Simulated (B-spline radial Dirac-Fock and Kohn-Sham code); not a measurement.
## Subshell cross sections of Fr⁵⁺, photon energy 553 eV

System: Fr⁵⁺ in the configuration 1s2 2s2 2p6 3s2 3p6 3d10 4s2 4p6 4d10 4f14 5s2 5p6 5d10 6s2 6p2.

The computed values come from an atomic code on a B-spline grid: independent-particle photoionisation in a Dirac-Hartree-Slater potential with a Latter tail, all multipoles, thresholds from Dirac-Fock ΔSCF. The asymmetry parameter β is from the dipole term alone. Kinetic energies are from the vacuum level. Open shells are spread statistically over j, without multiplet splitting.

```tsv
subshell	electrons	binding (eV)	kinetic (eV)	σ (kb)	β
4f5/2	6	322.0	231.0	1690	0.38
4f7/2	8	314.7	238.3	2260	0.41
5s	2	299.4	253.6	33.8	1.50
5p1/2	2	243.1	309.9	23.3	0.35
5p3/2	4	207.3	345.7	96.6	0.63
5d3/2	4	122.8	430.2	71.4	0.17
5d5/2	6	117.8	435.2	116	0.56
6s	2	82.37	470.6	8.72	1.62
6p1/2	0.67	67.77	485.2	1.89	0.72
6p3/2	1.33	61.31	491.7	7.08	0.86
```

Branching ratios of the spin-orbit partners (statistical value in brackets): 4f 1.34 (1.33), 5p 4.15 (2.00), 5d 1.62 (1.50), 6p 3.75 (2.00).
